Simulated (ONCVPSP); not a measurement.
# Rn: one change to an ONCV potential, before and after

- Element: Rn (Z = 86)
- Generator: ONCVPSP 4.0.1
- Type: optimised norm-conserving Vanderbilt (ONCV)
- Functional: BLYP
- Relativity: scalar-relativistic
- Frozen core: [Kr] 4d10 4f14
- Valence charge: 26
- Reference configuration: 5s2 5p6 5d10 6s2 6p6
- Partial waves: 5s+6s: rc 1.40 bohr, ncon 3, nbas 6, qcut 11.1 1/bohr, 2 projectors; 5p+6p: rc 1.40 bohr, ncon 4, nbas 9, qcut 11.7 1/bohr, 2 projectors; 5d: rc 1.60 bohr, ncon 4, nbas 9, qcut 8.1 1/bohr, 1 projector
- Local potential: polynomial inside 1.20 bohr (lpopt 5, dvloc0 2 Ha)
- Core correction: Teter function, fcfact 1.5, rcfact 1.6

All-electron outer shells of the reference configuration (BLYP, scalar-relativistic, ld1.x):

| shell | level (eV) | outermost node (bohr) | outermost maximum (bohr) |
| --- | --- | --- | --- |
| 4d | -519.02 | 0.18 | 0.36 |
| 4f | -216.41 | – | 0.32 |
| 5s | -201.47 | 0.42 | 0.72 |
| 5p | -127.54 | 0.45 | 0.81 |
| 5d | -46.04 | 0.48 | 0.94 |
| 6s | -21.75 | 0.90 | 1.64 |
| 6p | -7.54 | 1.04 | 2.06 |

Change: d: nproj 3.

Cutoffs: the cutoffs (Ha) at which the residual kinetic energy of the hardest occupied pseudo-wave falls to 1 and 0.1 mHa per electron; they do not see the model core or the augmentation charge, which bear on the density cutoff. Errors are all-electron minus pseudo energies relative to the spin-unpolarised reference configuration.

Question: How do hardness, ghosts and transferability respond?

Answer: The potential gets neither clearly harder nor softer (41 Ha and 50 Ha → 41 Ha and 50 Ha); the errors of the 4 common tests hardly move; the range in which the d phases agree widens (upper end 1.5 → at the end of the scan); neither file shows a bound ghost.

```tsv
quantity	base	changed
cutoff, loose	41 Ha	41 Ha
cutoff, tight	50 Ha	50 Ha
bound ghosts	none	none
GHOST(+) flags under 300 eV	s at 97.5 eV	s at 97.5 eV
error for 5s2 5p6 5d10 6s2 6p5, meV [ΔE 11.57 eV]	-6.0	-5.9
error for 5s2 5p6 5d10 6s2 6p4, meV [ΔE 31.79 eV]	-17	-17
error for 5s2 5p6 5d10 6s2 6p3, meV [ΔE 61.36 eV]	-33	-33
error for 5s2 5p6 5d10 6s2 6p2, meV [ΔE 100.87 eV]	-56	-55
s: phases at 1.42 bohr within 0.05 rad from the reference energy up to (Ha; the scan ends near 5)	2.5	2.5
p: phases at 1.42 bohr within 0.05 rad from the reference energy up to (Ha; the scan ends near 5)	to the end of the scan	to the end of the scan
d: phases at 1.62 bohr within 0.05 rad from the reference energy up to (Ha; the scan ends near 5)	1.5	to the end of the scan
rms error of d²Exc/dni dnj with the model core, mHa	0.97	0.96
```

Run times: of two timed runs behind this, the shorter needed 5.9 s of wall time and the longer 6.7 s, on one thread (processor not recorded).
